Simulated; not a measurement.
Dy XLIV, configuration [Ar] 3d5 (the NIST ground configuration). All-electron calculation, non-relativistic Kohn-Sham, r2SCAN, spin-polarised, spherical densities, point nucleus; open shells are filled with parallel spins first (spin-orbit coupling, left out, can overturn this in heavy ions); meta-GGA in the generalised Kohn-Sham scheme; relativity is left out, which matters for an element this heavy. Program: a radial shooting solver on a logarithmic mesh with Libxc functionals.

Normalised radial functions P(r) = r R(r), r in bohr:

```
   r/bohr * 3d down (the largest magnitude, 2.3, reaches the edge; | marks zero)
0.0009424 *
 0.001179 *
 0.001463 *
 0.001831 *
 0.002272 *
 0.002842 *
 0.003528 *
 0.004378 *
 0.005477 *
 0.006798 *
 0.008505 *
  0.01056 *
  0.01321 |*
  0.01639 |*
  0.02034 | *
  0.02545 |  *
  0.03158 |    *
  0.03951 |       *
  0.04904 |            *
  0.06135 |                   *
  0.07614 |                            *
   0.0945 |                                      *
   0.1182 |                                               *
   0.1467 |                                                      *
   0.1836 |                                                      *
   0.2278 |                                               *
    0.285 |                                  *
   0.3538 |                    *
   0.4391 |         *
   0.5493 |  *
   0.6817 |*
```

3d down (empty): eigenvalue -3381.1 eV, 0 radial nodes, <r> = 0.199 bohr, 90 % of the charge inside 0.304 bohr.

Cost: the calculation behind this took 0.19 s of wall time on one thread (processor not recorded).
